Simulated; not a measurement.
Es XLIII, 57 electrons, occupied as [Kr] 4d10 4f11.

Method: non-relativistic Kohn-Sham, TPSS, spin-polarised, spherical densities, point nucleus; open shells are filled with parallel spins first (spin-orbit coupling, left out, can overturn this in heavy ions); meta-GGA in the generalised Kohn-Sham scheme; relativity is left out, which matters for an element this heavy; computed with a radial shooting solver on a logarithmic mesh with Libxc functionals.

Energy parts (eV):
part                       energy
total                  -804806.85
kinetic                 804708.03
electron-nucleus      -1814216.36
Hartree                 216307.19
exchange-correlation    -11605.71

Orbitals (lengths in bohr, moments of r in powers of bohr; r(max) is where P^2 peaks):
orbital  occ.  eigenvalue (eV)   r(max)      <r^2>      <r>
1s down     1        -118638.8  0.01014  0.0003111  0.01526
1s up       1        -118638.8  0.01014  0.0003111  0.01526
2s up       1        -22179.21  0.05472   0.004748  0.06368
2s down     1        -22178.98  0.05472   0.004748  0.06368
2p up       3        -21558.58  0.04232   0.003480  0.05366
2p down     3        -21558.44  0.04232   0.003480  0.05366
3s up       1        -6858.797   0.1469    0.02808   0.1571
3s down     1        -6852.887   0.1469    0.02806   0.1570
3p up       3        -6553.004   0.1374    0.02551   0.1487
3p down     3        -6547.686   0.1374    0.02549   0.1486
3d up       5        -5985.525   0.1068    0.01915   0.1284
3d down     5        -5981.722   0.1068    0.01912   0.1283
4s up       1        -2832.526   0.3127     0.1165   0.3223
4s down     1        -2827.086   0.3128     0.1167   0.3225
4p up       3        -2686.932   0.3082     0.1151   0.3192
4p down     3        -2681.336   0.3083     0.1153   0.3195
4d up       5        -2417.770   0.2933     0.1096   0.3098
4d down     5        -2411.671   0.2935     0.1099   0.3102
4f up       7        -2051.175   0.2415    0.09317   0.2856
4f down     4        -2043.687   0.2418    0.09351   0.2861

The highest occupied level is 4f down at -2043.7 eV. The electron density at the nucleus is 7.014e+05 e/bohr^3.

The calculation behind this needed 0.17 s on one thread (processor not recorded).
